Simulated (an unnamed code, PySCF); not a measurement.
Reaction R1 → P1, each structure at its B3LYP-D3(BJ)/def2-TZVP stationary point, reached from a drawn start; harmonic modes at that level show minima.
R1, H8O2Si2 (SMILES O.[SiH3]O[SiH3]) (charge 0, multiplicity 1, Z-matrix in Å and degrees):
```
O
Si 1 1.6504
Si 1 1.6539 2 140.24
H 3 1.4761 1 108.01 2 -146.29
H 2 1.4767 1 107.44 3 165.70
H 3 1.4770 4 110.44 1 120.09
H 2 1.4795 5 110.08 1 -119.85
H 2 1.4807 5 110.23 7 -120.78
H 3 1.4819 4 109.95 6 121.12
H 1 2.0175 2 115.26 5 -31.65
O 10 0.9668 1 162.48 2 -150.69
H 11 0.9622 10 105.35 1 -108.25
```
P1, H8O2Si2 (SMILES O[SiH3].O[SiH3]) (charge 0, multiplicity 1):
```
atom    x (Å)    y (Å)    z (Å)
----  -------  -------  -------
Si    -1.7208  -0.3962   0.3595
O     -3.3303  -0.4857  -0.0120
H     -1.1099  -1.7455   0.4514
H     -1.0992   0.3614  -0.7427
H     -1.4983   0.3000   1.6498
H     -3.9186  -0.9282   0.6040
Si     2.0874   0.1280  -0.2050
O      1.8537   1.7243  -0.5572
H      1.7267  -0.7488  -1.3450
H      3.4965  -0.1512   0.1670
H      1.2085  -0.1592   0.9466
H      2.3043   2.1010  -1.3163
```

P less R. No zero-point or thermal terms. One arrangement of each flexible species, with no search for the lowest. R1 is water hydrogen-bonded to the oxygen of disiloxane, while P1 is two silanols facing each other through their SiH3 ends, with no hydrogen bond. The reaction energy therefore includes the loss of a hydrogen bond, and is higher than it would be for a hydrogen-bonded silanol pair. No counterpoise correction.

Frozen-core correlation throughout.

Codes used: unnamed code; PySCF for the D3/D4 terms. All values are computed, each at the level named.

Total energies in hartree:

```json
[
 {"structure": "R1", "PBE/def2-TZVPPD": "-733.925036", "B3LYP-D3(BJ)/def2-TZVPPD": "-734.479265", "CCSD(T)/aug-cc-pV(T+d)Z": "-733.284843"},
 {"structure": "P1", "PBE/def2-TZVPPD": "-733.915913", "B3LYP-D3(BJ)/def2-TZVPPD": "-734.467677", "CCSD(T)/aug-cc-pV(T+d)Z": "-733.272948"}
]
```

Q: Work out the reaction energy at each level in kJ/mol (1 hartree = 2625.49964 kJ/mol), and say how far PBE/def2-TZVPPD lies from CCSD(T)/aug-cc-pV(T+d)Z.

A: 
- PBE/def2-TZVPPD: (-733.915913) − (-733.925036) = 0.009123 hartree = 24.0 kJ/mol
- B3LYP-D3(BJ)/def2-TZVPPD: (-734.467677) − (-734.479265) = 0.011588 hartree = 30.4 kJ/mol
- CCSD(T)/aug-cc-pV(T+d)Z: (-733.272948) − (-733.284843) = 0.011895 hartree = 31.2 kJ/mol
PBE/def2-TZVPPD less CCSD(T)/aug-cc-pV(T+d)Z: -7.2 kJ/mol, taken between the rounded values above. CCSD(T)/aug-cc-pV(T+d)Z is the level counted from, the highest shown, and no exact or measured value.
